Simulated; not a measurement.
`BN(CC=C)C(C)(C)C` + `[OH][Ge][Cl]` → `CC(C)(C)[O][Ge][Cl]` + `BNCC=C`  (substitution at a C–N bond)

Isolated molecules relaxed with PBE0-D4/def2-TZVP; ΔE leaves out vibrations. CBS: MP2 limit from def2 TZ/QZ plus the TZ coupled-cluster correction, frozen cores. Functionals use def2-TZVPP. B3LYP here is the variant with VWN-RPA as its local correlation; programs differ in this. HSE06 is defined as in plane-wave codes. For Ge outer-core shells are correlated without core-valence functions, which leaves a few kJ/mol of doubt a bond. Scalar relativity is left out up to krypton. One conformer a species, not always the lowest.

Problem. Is it downhill or uphill in electronic energy at CCSD(T)/CBS, and by how much? (Estimate.)

Solution. Computed: Nearly level: ΔE = -1.4 kJ/mol.

Problem. What do these levels give: LDA (SPW92), BLYP-D4, B97M-V, r2SCANh-D4, HSE06-D4, CAM-B3LYP-D4, r2SCAN, B3LYP, BHLYP, RPA@PBE/def2-TZVPP, SCS-MP2/def2-TZVPP, CCSD/CBS(def2)? (An estimate is asked.)

Solution. The calculation gave: LDA (SPW92) 4.3, BLYP-D4 -14.7, B97M-V -8.1, r2SCANh-D4 -6.5, HSE06-D4 -5.8, CAM-B3LYP-D4 -13.2, r2SCAN -10.4, B3LYP -26.4, BHLYP -23.5, RPA@PBE/def2-TZVPP -1.6, SCS-MP2/def2-TZVPP -2.5, CCSD/CBS(def2) -4.8 kJ/mol.

Largest T1 diagnostic among the species: 0.014.

Leaving LDA and LC-ωPBE aside and taking each functional with its dispersion term where it has one, the values, not all of them listed here, spread over 15.7 kJ/mol, from B2PLYP to revPBE-D4. LDA lies +19.6 kJ/mol from PBE without D4. From BLYP to BHLYP (50 % exact exchange), in def2-TZVPP and without D4, ΔE moves by +8.3 kJ/mol. In def2-TZVPP, CCSD(T) changes the Hartree–Fock value by +34.8 kJ/mol (the triples alone add +3.4 kJ/mol) and MP2 changes it by +40.7 kJ/mol.

Wall-clock times of runs on species here (4 to 25 atoms): PBE-D4/def2-TZVPP single point (4 runs), 2.4 to 3 s each on 2 to 4 threads, plus one NVIDIA H100 GPU for 2 of the runs; PBE0-D4/def2-TZVP vibrational analysis (3 runs), 82 s to 2.8 min each on 2 to 4 threads, plus one NVIDIA H100 GPU for one of the runs. They ran on AMD EPYC 7R13 or Arm Neoverse V1 (where recorded). Some hosts and some GPUs were shared, and the program was a development build.
